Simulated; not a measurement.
Results of a calculation; reference values are marked as such.
All-electron atom: Ra2+ in [Rn] (the NIST ground configuration). Level of theory: Dirac Kohn-Sham, RPBE, spin-unpolarised, spherical densities, finite nucleus; Fermi nuclear charge, rms radius 5.7211 fm (a radial shooting solver on a logarithmic mesh with Libxc functionals).

Radial electron density D(r) = 4 pi r^2 rho(r):

r (bohr)   D(r) (e/bohr)
0.000669           10.32
0.000785           12.96
0.0009139          16.03
0.001072           19.95
0.001259           24.71
0.001477           30.42
0.001733           37.19
0.002018           44.67
0.002368           53.69
0.002779           63.85
0.003261           74.97
0.003827           86.75
0.004491           98.70
0.005228           109.6
0.006135           119.7
0.007199           127.6
0.008448           132.3
0.009914           133.4
0.01154            131.1
0.01354            126.2
0.01589            120.7
0.01865            117.5
0.02189            119.4
0.02548            127.2
0.0299             141.0
0.03509            156.2
0.04118            166.8
0.04833            167.2
0.05626            157.7
0.06602            143.4
0.07748            135.0
0.09092            139.9
0.1067             153.8
0.1252             161.7
0.1458             151.6
0.1711             125.1
0.2007             101.4
0.2356             97.29
0.2764             108.3
0.3218             113.4
0.3777             99.36
0.4432             72.20
0.5201             48.88
0.6103             37.66
0.7105             33.81
0.8338             29.30
0.9785             22.22
1.148              15.26
1.347              10.67
1.569              8.263
1.841              6.420
2.16               4.504
2.535              2.639
2.975              1.244
3.491             0.4688
4.064             0.1486
4.769            0.03256
5.597           0.004909
6.568          0.0004857

D(r) has 4 maxima, at r = 0.00960, 0.0450, 0.125, 0.314 bohr, and minima at 0.0193, 0.0794, 0.225 bohr, inside which lie 2.05, 10.96, 30.20 electrons.

Run time: the calculation behind this took 0.18 s (wall time) on one thread of Arm Neoverse V2. The host was shared with other jobs.
